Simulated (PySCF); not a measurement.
Caution: the highest occupied level lies above zero, a sign of self-interaction error and of too few diffuse functions. Caution: the restricted solution is unstable towards spin-unrestricted or complex orbitals, so a lower solution exists.

**C6H6B, SMILES `c1ccccc1[BH-]` (charge -1, multiplicity 1)**

Calculation: PBE-D3(BJ)/def2-TZVPD // PBE-D3(BJ)/def2-SVPD (PySCF).

| Property | Result |
|---|---|
| HOMO | 1.37 eV |
| total energy | -256.7785 Ha |
| cost | roughly 3 core-minutes |

```xyz
13

B      2.6603    -0.0956     0.3683
C      1.1546    -0.0433     0.1716
C      0.3570    -1.2229    -0.0716
C     -1.0320    -1.1762    -0.2011
C     -1.7456     0.0405    -0.0908
C     -0.9950     1.2148     0.1526
C      0.3942     1.1798     0.2838
H      3.3536     0.0432    -0.6420
H      0.8617    -2.2013    -0.1427
H     -1.5810    -2.1143    -0.3936
H     -2.8423     0.0697    -0.1737
H     -1.5144     2.1846     0.2424
H      0.9287     2.1212     0.4967
```
Charge -1, spin multiplicity 1.
